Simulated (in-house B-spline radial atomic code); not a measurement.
Configurations of Rn8+, with energies counted from [Xe] 4f14 5d10. Level of theory: Dirac-Hartree-Fock, average of configuration, Fermi nucleus of rms radius 5.6915 fm; calculated with a B-spline radial code for spherical atoms. Energies include first-order Breit, QED and recoil terms.

Occupations are held fixed; configurations that lie above the ionisation limit could autoionise.

```json
{"configuration": "[Xe] 4f14 (5d3/2)4 (5d5/2)5 (8p1/2)1", "E - E(ref) (eV)": "115.56", "highest orbital": "8p1/2", "its <r> (bohr)": "4.734"}
{"configuration": "[Kr] 4d10 4f14 5s2 (5p1/2)1 (5p3/2)4 5d10 6s1", "E - E(ref) (eV)": "154.65", "highest orbital": "6s1/2", "its <r> (bohr)": "1.613"}
{"configuration": "[Kr] 4d10 4f14 5s2 (5p1/2)2 (5p3/2)3 5d10 8s1", "E - E(ref) (eV)": "198.37", "highest orbital": "8s1/2", "its <r> (bohr)": "4.429"}
{"configuration": "[Kr] 4d10 4f14 5s2 (5p1/2)2 (5p3/2)3 5d10 (6g9/2)1", "E - E(ref) (eV)": "208.78", "highest orbital": "6g9/2", "its <r> (bohr)": "4.636"}
{"configuration": "[Kr] 4d10 4f14 5s2 (5p1/2)1 (5p3/2)4 5d10 (7f5/2)1", "E - E(ref) (eV)": "239.82", "highest orbital": "7f5/2", "its <r> (bohr)": "4.851"}
{"configuration": "[Xe] (4f5/2)5 (4f7/2)8 5d10 (7g9/2)1", "E - E(ref) (eV)": "320.84", "highest orbital": "7g9/2", "its <r> (bohr)": "6.732"}
{"configuration": "[Xe] (4f5/2)6 (4f7/2)7 5d10 (9g7/2)1", "E - E(ref) (eV)": "323.22", "highest orbital": "9g7/2", "its <r> (bohr)": "11.95"}
```

Question: Order these further configurations by energy, lowest first.
A. [Xe] (4f5/2)5 (4f7/2)8 5d10 8s1
B. [Xe] (4f5/2)5 (4f7/2)8 5d10 (9f7/2)1
C. [Xe] 4f14 (5d3/2)4 (5d5/2)5 (6g7/2)1
D. [Xe] 4f14 (5d3/2)4 (5d5/2)5 (7p1/2)1
E. [Kr] (4d3/2)3 (4d5/2)6 4f14 5s2 5p6 5d10 (8d5/2)1

Answer: D (95.366 eV), C (122.48 eV), A (301.96 eV), B (325.62 eV), E (647.99 eV).

Question: How far above the reference does [Kr] 4d10 4f14 5s2 (5p1/2)1 (5p3/2)4 5d10 (5g7/2)1 lie?

Answer: 228.34 eV; its least bound orbital is 5g7/2 with <r> = 2.897 bohr.

Question: How far above the reference does [Xe] 4f14 (5d3/2)4 (5d5/2)5 (5f7/2)1 lie?

Answer: 72.866 eV; its least bound orbital is 5f7/2 with <r> = 1.55 bohr.

Question: How far above the reference does [Xe] 4f14 (5d3/2)3 (5d5/2)6 (8g9/2)1 lie?

Answer: 140.88 eV; its least bound orbital is 8g9/2 with <r> = 9.183 bohr.

Run times: 16 timed runs behind this took 1.4 to 1.8 s of wall time each (median 1.5 s), on one thread (processor not recorded).
